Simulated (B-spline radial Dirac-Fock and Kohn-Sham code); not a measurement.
## Binding energies of Hs⁸⁷⁺ at several levels of theory

System: hassium as Hs⁸⁷⁺, configuration [Ar] 3d3 (predicted ground configuration).

The density-functional columns are spherical, spin-unpolarised Dirac-Kohn-Sham results without Breit or QED terms: −ε is minus the orbital energy of the initial state and ΔSCF the difference of two total energies. The reference in the last column comes from ΔSCF Dirac-Fock with Breit, self-energy and vacuum polarisation, finite nucleus, configuration average. All numbers are from a radial atomic solver, in eV; a selection of levels is shown. The Kohn-Sham columns are given as differences from the reference. For the 1s level of heavy atoms much of the gap between ΔSCF and the reference is the Breit and QED part, -1317.3 eV here; for other levels the error of the functional can be larger.

| level | LDA −ε − DF | LDA ΔSCF − DF | Dirac-Fock |
| --- | --- | --- | --- |
| 1s | +247.3 | +1348.8 | 181174.4 |
| 2s | -204.1 | +61.4 | 42659.6 |
| 2p1/2 | -85.2 | +256.8 | 41672.9 |
| 2p3/2 | -180.7 | +66.4 | 32845.1 |
| 3s | -117.3 | -10.7 | 16369.6 |
| 3p1/2 | -59.8 | +56.0 | 15954.7 |
| 3p3/2 | -82.8 | +14.0 | 13613.5 |
| 3d | -97.2 | +14.0 | 12877.1 |

Values without a named source are computed, but for edge energies of neutral atoms, which are taken from tables.
